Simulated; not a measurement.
Values are calculated unless marked as measured or tabulated.
Os68+, 8 electrons, occupied as [He] 2s2 2p3.5 3s0.5 (fractional occupations, a model configuration).

Level of theory: scalar-relativistic Kohn-Sham, r2SCAN, spin-unpolarised, spherical densities, finite nucleus; meta-GGA in the generalised Kohn-Sham scheme; Fermi nuclear charge, rms radius 5.4126 fm (a radial shooting solver on a logarithmic mesh with Libxc functionals).

Energy parts (hartree):
part                       energy
total                 -10290.0876
kinetic                11911.9818
electron-nucleus      -22631.4852
Hartree                  539.8189
exchange-correlation    -110.4031

Orbitals (lengths in bohr, moments of r in powers of bohr; <r^-3> diverges for s and p1/2):
orbital  occ.  eigenvalue (hartree)      <r^2>  <1/r>       <r^4>  <r^-3>
1s          2             -2977.206  0.0004316  90.56   5.070e-07       -
2s          2             -707.4546   0.006278  21.81  0.00006700       -
2p        3.5             -649.6650   0.005140  19.59  0.00005117   23410
3s        0.5             -296.2109    0.03410  9.006    0.001691       -
3p          0             -279.0906    0.03294  8.375    0.001633    6840
4s          0             -158.6798     0.1120  4.962     0.01736       -

The highest occupied level is 3s at -8060.3 eV. The density falls to 0.001 e/bohr^3 at r = 0.46 bohr. The electron density at the nucleus is 1.759e+06 e/bohr^3 (large components only). Summed over all electrons, <r^2> = 0.04846 bohr^2, which gives a Langevin (diamagnetic) susceptibility term of -0.0384 x 10^-6 cm^3/mol.

Run on one thread of a shared host, so times are rough (Intel(R) Xeon(R) Platinum 8375C CPU @ 2.90GHz): 0.06 s of CPU time, 0.06 s wall, 9 iterations on 2189 mesh points.
